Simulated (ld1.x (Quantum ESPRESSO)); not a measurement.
# Building the TM potential for Np (Z = 93) (LDA (PZ), scalar-relativistic).

```
Element                 : neptunium (Np)
Generator               : ld1.x (Quantum ESPRESSO) 7.5
Type                    : norm-conserving Troullier–Martins (Kleinman–Bylander form)
Functional              : LDA (PZ)
Relativity              : scalar-relativistic
Frozen core             : [Xe] 4f14 5d10
Valence charge          : 15
Reference configuration : 5f4 6s2 6p6 6d1 7s0 7p0 (charge +2)
Partial waves           : 6p (bound): rc 3.05 bohr; 6d (bound): rc 2.70 bohr; 5f (bound): rc 1.50 bohr; 6s (bound): rc 1.40 bohr
Local potential         : the s channel
Core correction         : a·sin(br)/r model core inside 1.20 bohr
```

Results:

```
Cutoffs needed      : 110 Ry and 120 Ry (the cutoffs (Ry, on a coarse ladder) from which the occupation-weighted sum of valence levels, in a spherical-Bessel basis at the reference potential, stays within 10 and 1 mRy of its value at 400 Ry)
Ghost test          : no extra level below or beside the all-electron valence levels (p, d, f, s tested) (spherical-Bessel basis up to 400 Ry, 20 bohr box)
Configuration tests : 1 of 9 tests not solved or not reliable
```

Generation and tests took about 2.4 s on one core of a shared server CPU.
